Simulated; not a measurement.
Pa+, 90 electrons, occupied as [Rn] 5f2 7s2.

Calculated with a radial shooting solver on a logarithmic mesh with Libxc functionals: Dirac Kohn-Sham, PBE, spin-unpolarised, spherical densities, point nucleus; open shells are shared between the two j in proportion to 2j + 1.

Energy parts (eV):
part                       energy
total                  -742920.06
kinetic                 906409.12
electron-nucleus      -1913597.60
Hartree                 277028.19
exchange-correlation    -12759.76

Orbitals (lengths in bohr, moments of r in powers of bohr):
| orbital | occ. | eigenvalue (eV) | <r^2> | small-component weight |
|---|---|---|---|---|
| 1s1/2 | 2 | -112801.1 | 0.0002695 | 1.24e-01 |
| 2s1/2 | 2 | -20983.69 | 0.003980 | 2.93e-02 |
| 2p1/2 | 2 | -20221.45 | 0.002751 | 2.94e-02 |
| 2p3/2 | 4 | -16593.85 | 0.003918 | 2.49e-02 |
| 3s1/2 | 2 | -5281.248 | 0.02575 | 1.00e-02 |
| 3p1/2 | 2 | -4936.139 | 0.02317 | 9.97e-03 |
| 3p3/2 | 4 | -4102.715 | 0.02932 | 8.66e-03 |
| 3d3/2 | 4 | -3556.332 | 0.02203 | 8.56e-03 |
| 3d5/2 | 6 | -3386.371 | 0.02367 | 8.23e-03 |
| 4s1/2 | 2 | -1340.636 | 0.1198 | 3.62e-03 |
| 4p1/2 | 2 | -1185.906 | 0.1198 | 3.51e-03 |
| 4p3/2 | 4 | -969.8807 | 0.1476 | 3.01e-03 |
| 4d3/2 | 4 | -723.4663 | 0.1476 | 2.80e-03 |
| 4d5/2 | 6 | -683.6436 | 0.1566 | 2.68e-03 |
| 4f5/2 | 6 | -360.1485 | 0.1518 | 2.34e-03 |
| 4f7/2 | 8 | -349.8840 | 0.1563 | 2.29e-03 |
| 5s1/2 | 2 | -300.4746 | 0.5210 | 1.14e-03 |
| 5p1/2 | 2 | -241.1071 | 0.5689 | 1.05e-03 |
| 5p3/2 | 4 | -190.8741 | 0.7023 | 8.81e-04 |
| 5d3/2 | 4 | -104.2796 | 0.9033 | 6.91e-04 |
| 5d5/2 | 6 | -96.8789 | 0.9620 | 6.54e-04 |
| 5f5/2 | 0.857143 | -9.7819 | 2.938 | 2.67e-04 |
| 5f7/2 | 1.14286 | -9.0620 | 3.139 | 2.54e-04 |
| 6s1/2 | 2 | -52.6973 | 2.545 | 2.77e-04 |
| 6p1/2 | 2 | -35.7042 | 3.204 | 2.20e-04 |
| 6p3/2 | 4 | -27.4442 | 4.138 | 1.71e-04 |
| 7s1/2 | 2 | -9.7338 | 15.81 | 4.52e-05 |

The highest occupied level is 5f7/2 at -9.062 eV. Summed over all electrons, <r^2> = 85.38 bohr^2, which gives a Langevin (diamagnetic) susceptibility term of -67.6 x 10^-6 cm^3/mol.

Cost: the calculation behind this took 0.21 s on one thread (processor not recorded).
